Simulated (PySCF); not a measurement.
Structure problem from calculated spectra and properties.

Formula: C5H7O2P.

* Triplet: lowest triplet excitation (Tamm–Dancoff): 2.95 eV [TDA PBE0/def2-SVPD]
* 13C NMR: chemical shifts (computed TMS as zero) by class: 216.9 (1 C), 95.7 (1 C), 79.3 (1 C), 29.7 (1 C), 15.5 (1 C) ppm [GIAO B97-2/pcSseg-1]
* Rotational structure: rotational constants A, B, C: 2.004, 1.439, 1.335 GHz [PBE0-D3(BJ)/def2-SVP]
* Polarisability: 87.6 au [PBE0/def2-SVPD]
* NMR, other nuclei: isotropic shieldings of nuclei other than C and H, by class: -376 (1 O), 231 (1 O), 337 (1 P) ppm [GIAO B97-2/pcSseg-1]
* 1H NMR: chemical shifts (computed TMS as zero) by class: 2.80 (1 H), 2.69 (3 H), 1.53 (3 H) ppm [GIAO B97-2/pcSseg-1]
* Valence photoelectron: vertical ionisation energy: 9.13 eV [ΔSCF PBE0/def2-SVPD]

Gas-phase values; electronic properties from PySCF, density fitting. Levels stand in brackets. Isolated species at its PBE0-D3(BJ)/def2-SVP geometry (one conformer only). NMR classes are plain means over equivalent atoms (diastereotopic ones count apart unless rotation or inversion swaps them), as if these changed places fast.

Question: Give a SMILES that accounts for the data.

Answer: Numbering: `[CH:1]#[C:2][P@@:3]([CH3:4])(=[O:5])[C:6]([CH3:7])=[O:8]`. 5 carbons fall into 5 classes; from least to most shielded: carbonyl carbon [C6] (216.9 ppm), terminal alkyne carbon [C1] (95.7 ppm), alkyne carbon [C2] (79.3 ppm), methyl carbon next to a carbonyl [C7] (29.7 ppm), sp3 carbon bound to phosphorus [C4] (15.5 ppm). Hydrogen classes from least to most shielded: 1 H on a terminal alkyne carbon, C1 (2.80 ppm), 3 H on a methyl carbon next to a carbonyl, C7 (2.69 ppm, a mean of values up to 1.4 ppm apart in this geometry), 3 H on an sp3 carbon bound to phosphorus, C4 (1.53 ppm, a mean of values up to 0.8 ppm apart in this geometry). The other shieldings belong to: -376 ppm, carbonyl oxygen [O8]; 231 ppm, phosphoryl oxygen [O5]; 337 ppm, phosphoryl phosphorus [P3]. The first electron is taken from the HOMO, whose largest Löwdin shares are 0.34 on the carbonyl oxygen, 0.25 on the phosphoryl oxygen, 0.12 on the carbonyl carbon and 0.10 on the phosphoryl phosphorus. The optimised geometry has point group C1 and is an asymmetric top. Structure: `C#C[P@@](C)(=O)C(C)=O`. Computed isomers that give other values at the same levels: `COc1cpc(C)o1` (rotational constant A: 3.176 GHz; this holds for the one conformer computed); `C=C[P@](=O)(O)C#CC` (rotational constant A: 2.719 GHz; this holds for the one conformer computed). The assignments are read from this structure; whether some other isomer fits the data as well wasn't checked. The mirror image fits equally.

Shape of the structure used: `[CH:1]#[C:2][P@@:3]([CH3:4])(=[O:5])[C:6]([CH3:7])=[O:8]`: C2–P3–C6–C7 -95°.

Wall times with 15 atoms in the input: B97-2/pcSseg-1 NMR shielding, 24 s; PBE0-D3(BJ)/def2-SVP geometry optimisation (3 runs), 38 s to 2 min each; TDDFT PBE0/def2-SVPD, 3.8 min. They ran on one thread of Arm Neoverse V1 or Intel Xeon 6975P-C (where recorded). The times give a sense of scale, and aren't a controlled comparison. Some hosts were shared with other jobs, which can slow a run.
